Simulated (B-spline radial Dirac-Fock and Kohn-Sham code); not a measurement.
These are calculated numbers from a radial B-spline solver; the model is a relativistic independent-particle model: LDA orbitals of the hole state, radiative multipoles to third order, Auger rates from the Coulomb interaction with a continuum orbital, Dirac-Fock energies. Free neutral atoms.

Problem. Order these holes by fluorescence yield, smallest first.
A. Am K (1s)
B. Tl L3 (2p3/2)
C. Mo L3 (2p3/2)
D. Tb L3 (2p3/2)
E. Se L2 (2p1/2)

Solution. E (0.0171), C (0.0374), D (0.175), B (0.330), A (0.979).
